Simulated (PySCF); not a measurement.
## [Tm(CO3)]+ at several levels of theory

Computed with PySCF 2.14.0 (density fitting, no spin-orbit coupling) at the geometry relaxed with PBE0:

```xyz
5
[Tm(CO3)]+ (singlet in the valence; each metal's 4f electrons, 12 of them, lie in its core potential, out of spins and levels)
Tm    0.0000    0.0000   -0.3744
O     1.1005    0.0000    1.2634
O    -1.1005    0.0000    1.2634
C     0.0000    0.0000    2.1003
O     0.0000    0.0000    3.2727
```

| level | basis | state | HOMO (eV) | gap (eV) | charge on Tm1 (e) | population of f-type functions on Tm1 (polarisation alone where 4f lies in the core) | dipole about the centre of mass (D) | largest force component (eV/Å) |
| --- | --- | --- | --- | --- | --- | --- | --- | --- |
| PBE0 | Tm lcecp-1-SVP with ECP58, O def2-SVP, C def2-SVP | singlet | -12.65 | 4.11 | 1.46 | 0.06 | 10.29 | 0.01 |
| TPSS | the same | singlet | -11.10 | 2.09 | 1.39 | 0.06 | 9.60 | 1.30 |
| PBE0 | Tm lcecp-1-TZVP with ECP58, O def2-TZVP, C def2-TZVP | singlet | -12.59 | 4.12 | 1.71 | 0.06 | 10.50 | 0.41 |

In the lcecp rows the 4f levels are missing from HOMO and gap, and the state counts the valence alone.

Charges are Mulliken's, which hang on the basis. The relaxation used the grid (50, 194), these runs (75, 302) or, all-electron (x2c bases, spin-free X2C Hamiltonian), (99, 590).

Problem. What does BP86 with Tm lcecp-1-SVP with ECP58, O def2-SVP, C def2-SVP give here?

Solution. state singlet, HOMO (eV) -11.19, gap (eV) 2.06, charge on Tm1 (e) 1.34, population of f-type functions on Tm1 (polarisation alone where 4f lies in the core) 0.06, dipole about the centre of mass (D) 9.32, largest force component (eV/Å) 1.55. Time: 4.1 s on 2 threads of Arm Neoverse V1, on a shared host, from an already converged density.

In the first row's basis the gap widens with exact exchange: 2.1 eV for BP86, TPSS (none); 4.1 eV for PBE0 (a fixed share).

An lcecp potential fixes the number of 4f electrons, so in runs with it no electron can move into or out of that shell.
